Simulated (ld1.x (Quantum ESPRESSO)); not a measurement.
## Building the PAW potential for Rh (Z = 45) (LDA (PZ), fully relativistic).

rhodium (Rh), PAW, made with ld1.x (Quantum ESPRESSO) 7.5 (LDA (PZ), fully relativistic). Core [Ar] 3d10, reference 4s2 4p6 4d8 5s1 5p0. Waves: 4s (bound): rcut 1.25, rcutus 1.60 bohr; 5s (bound): rcut 1.25, rcutus 1.60 bohr; 4p (bound): rcut 1.75, rcutus 2.00 bohr; 5p (bound, empty): rcut 1.75, rcutus 2.00 bohr; 4d (bound): rcut 1.15, rcutus 1.45 bohr; 4d channel at 0.75 Ry: rcut 1.15, rcutus 1.45 bohr. Local part: all-electron potential smoothed inside 1.80 bohr (lloc = -1). Core correction: a·sin(br)/r model core inside 0.85 bohr. Augmentation charge: BESSEL, radius 1.00 bohr.

Open shells are filled in proportion to 2j + 1 (rel_dist='average').

(1) Tests: 4s2 4p6 4d8 5s0 5p0; 4s2 4p6 4d7 5s0 5p0; 4s2 4p6 4d6 5s0 5p0; 4s2 4p6 4d8.5 5s0.5 5p0; 4s2 4p5 4d8 5s1 5p0; 4s2 4p6 4d8 5s0.5 5p0; 4s2 4p6 4d7 5s1 5p0. Which has the largest error in its energy relative to the reference configuration, and how large is it?

The ghost test of this file was not conclusive.

Answers

(1) 4s2 4p5 4d8 5s1 5p0, with +42 meV (all-electron minus pseudo) on +56.84 eV.

Timing: the run behind this took 2.7 s of wall time on one thread (processor not recorded).
